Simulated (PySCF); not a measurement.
# J couplings in `CS[Si@@H](N)[SeH]`, CH7NSSeSi

Cartesian coordinates in Å; atom numbers follow the order of the lines, from 1:
```xyz
12

C     2.247    0.272    0.200
S     0.831   -0.316    1.183
Si   -0.665   -0.291   -0.337
N    -2.016   -1.099    0.339
Se   -1.319    1.792   -1.007
H     2.495   -0.430   -0.608
H     3.101    0.343    0.885
H     2.043    1.267   -0.221
H    -0.055   -0.830   -1.595
H    -1.934   -1.987    0.819
H    -2.948   -0.921   -0.015
H    -1.737    2.173    0.351
```

[PySCF 2.14 with density-fitted X2C routines: indirect couplings; PBE0/pcJ-1 (dyall-v2z on Se, pcJ-1 with s functions decontracted on S, pcJ-1 with s functions decontracted on Si), no solvent, Gaussian nuclear model, structure from PBE0-D3(BJ)/def2-SVP]

Non-relativistic values:
| coupling | atoms | J (Hz) |
| --- | --- | --- |
| 1J(77Se,29Si) | Se5 – Si3 | 144.7 |
| 1J(77Se,1H) | Se5 – H12 | 1.2 |
| 2J(77Se,33S) | Se5 – S2 | 1.9 |
| 2J(77Se,15N) | Se5 – N4 | 3.0 |
| 2J(77Se,1H) | Se5 – H9 | 71.3 |
| 3J(77Se,1H) | Se5 – H10/H11 | 0.2 |

Question: What do two-component X2C with spin–orbit coupling give?

Answer: 
| coupling | atoms | with spin–orbit (Hz) |
| --- | --- | --- |
| 1J(77Se,29Si) | Se5 – Si3 | 169.0 |
| 1J(77Se,1H) | Se5 – H12 | -35.9 |
| 2J(77Se,33S) | Se5 – S2 | 2.1 |
| 2J(77Se,15N) | Se5 – N4 | 4.6 |
| 2J(77Se,1H) | Se5 – H9 | 76.4 |
| 3J(77Se,1H) | Se5 – H10/H11 | -0.5 |

The largest listed coupling, 1J(77Se,29Si), ends at 1.17 times its non-relativistic value. Couplings to S, Si carry a basis uncertainty of about 7 % in this double-zeta set. Equivalent partners are averaged, as under fast rotation.

Of two timed runs behind this (inputs of 12 atoms), the shorter needed 2.2 min of wall time and the longer 3.4 min, on one thread of Arm Neoverse V1. The hosts were shared, so the times are rough.
